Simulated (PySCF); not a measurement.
Match the calculated data to a structure.

All candidates are C4H9FO2Si.

| technique | computed result |
| --- | --- |
| Dipole | 3.53 D [B3LYP/def2-SVPD] |
| Polarisability | 76.4 au [B3LYP/def2-SVPD] |
| Triplet | lowest triplet excitation (Tamm–Dancoff): 6.63 eV [TDA B3LYP/def2-SVPD] |
| 13C NMR | chemical shifts (computed TMS as zero) by class: 79.9 (1 C), 67.2 (2 C), 36.2 (1 C) ppm [GIAO PBE0/pcSseg-1] |
| UV, first state | lowest singlet excitation: 6.94 eV (179 nm, f = 0.026) [TDDFT B3LYP/def2-SVPD] |
| Rotational structure | rotational constants A, B, C: 3.742, 1.082, 0.922 GHz [GFN2-xTB] |
| NMR, other nuclei | isotropic shieldings of nuclei other than C and H, by class: 287 (2 O), 488 (1 F), 367 (1 Si) ppm [GIAO PBE0/pcSseg-1] |
| 1H NMR | chemical shifts (computed TMS as zero) by class: 5.16 (1 H), 4.67 (2 H), 4.40 (2 H), 4.22 (2 H), 2.14 (1 H), 1.28 (1 H) ppm [GIAO PBE0/pcSseg-1] |
| UV, strongest line | among the 8 lowest singlet transitions: S7 at 7.84 eV (158 nm, f = 0.115) [TDDFT B3LYP/def2-SVPD] |

Electronic properties: PySCF, gas phase, density fitting. Levels stand in brackets. The structure is a single GFN2-xTB conformer in the gas phase; no vibrational or solvent corrections. NMR values are class means; diastereotopic atoms form classes of their own.

Problem. Which candidate is it?
A. `OCC[SiH2]O/C=C\F`
B. `CO[C@@H](F)[SiH]1COC1`
C. `CC(C)OC(=O)[SiH2]F`
D. `FC[SiH]1OCCCO1`
E. `CO[C@@H]1C[C@H](F)[SiH2]O1`

Solution. D. It is `FC[SiH]1OCCCO1`. Numbering: `[F:1][CH2:2][SiH:3]1[O:4][CH2:5][CH2:6][CH2:7][O:8]1`. Its formula, C4H9FO2Si, gives 1 degree of unsaturation: 1 ring and 0 π bonds in the structure found. 4 carbons fall into 3 classes; from least to most shielded: sp3 C–F carbon [C2] (79.9 ppm), ring sp3 carbon bound to oxygen [C5/C7] (67.2 ppm, 2 C), ring CH2 carbon [C6] (36.2 ppm). Hydrogen classes from least to most shielded: 1 H on an oxygen-bound silicon, Si3 (5.16 ppm), 2 H on an sp3 C–F carbon, C2 (4.67 ppm), 2 H on 2 like atoms (sp3 carbon bound to oxygen), C5/C7 (4.40 ppm), 2 H on 2 like atoms (sp3 carbon bound to oxygen), C5/C7 (4.22 ppm), 1 H on a ring CH2 carbon, C6 (2.14 ppm), 1 H on a ring CH2 carbon, C6 (1.28 ppm). The other shieldings belong to: 287 ppm, silyl ether oxygen [O4/O8]; 488 ppm, alkyl fluorine [F1]; 367 ppm, oxygen-bound silicon [Si3]. By its constants the optimised geometry is an asymmetric top.

The others, at the same levels:
- `CC(C)OC(=O)[SiH2]F` fails: its computed 13C shifts are 184.4 (1 C), 69.1 (1 C), 23.8 (2 C) ppm, 1H shifts are 5.37 (1 H), 5.05 (2 H), 1.36 (6 H) ppm and rotational constant A is 2.837 GHz (against 3.742 GHz).
- `OCC[SiH2]O/C=C\F` fails: it has 4 carbon classes against 3; its computed 13C shifts are 143.3 (1 C), 134.5 (1 C), 62.9 (1 C), 21.8 (1 C) ppm, 1H shifts are 6.53 (1 H), 5.84 (1 H), 5.27 (2 H), 4.16 (2 H), 1.20 (2 H), 0.63 (1 H) ppm and smallest rotational constant is 0.794 GHz (against 0.922 GHz).
- `CO[C@@H](F)[SiH]1COC1` fails: it has 4 carbon classes against 3; its computed 13C shifts are 119.8 (1 C), 69.7 (1 C), 69.6 (1 C), 60.0 (1 C) ppm, 1H shifts are 5.98 (1 H), 5.30 (1 H), 4.82 (1 H), 4.70 (1 H), 4.62 (1 H), 4.59 (1 H), 3.78 (3 H) ppm and smallest rotational constant is 0.793 GHz (against 0.922 GHz).
- `CO[C@@H]1C[C@H](F)[SiH2]O1` fails: it has 4 carbon classes against 3; its computed 13C shifts are 108.6 (1 C), 90.6 (1 C), 56.5 (1 C), 46.2 (1 C) ppm, 1H shifts are 5.33 (1 H), 5.22 (1 H), 5.12 (1 H), 4.94 (1 H), 3.64 (3 H), 2.50 (1 H), 1.83 (1 H) ppm and rotational constant A is 2.450 GHz (against 3.742 GHz).

Each candidate is one conformer, not necessarily the lowest. The conformers computed, where there is a choice (atom-mapped SMILES and torsion angles):
- `[CH3:1][CH:2]([CH3:3])[O:4][C:5](=[O:6])[SiH2:7][F:8]`: C1–C2–O4–C5 -154°, C2–O4–C5–O6 1°, O4–C5–Si7–F8 46°
- `[CH3:1][O:2][C@@H:3]([F:4])[SiH:5]1[CH2:6][O:7][CH2:8]1`: C1–O2–C3–F4 68°, O2–C3–Si5–C6 163°

The conformers of `FC[SiH]1OCCCO1`, `OCC[SiH2]O/C=C\F` and `CO[C@@H]1C[C@H](F)[SiH2]O1` aren't listed.

Run times: 9 timed runs behind this (inputs of 17 atoms) took 32 s to 3.3 min of wall time each (median 79 s), on one thread of various Arm Neoverse and Intel Xeon processors (where recorded). Among them: PBE0/pcSseg-1 NMR shielding (5 runs), 32 s to 1.9 min each; TDDFT B3LYP/def2-SVPD, 1.9 min. The times give a sense of scale, and aren't a controlled comparison. Some hosts were shared with other jobs.
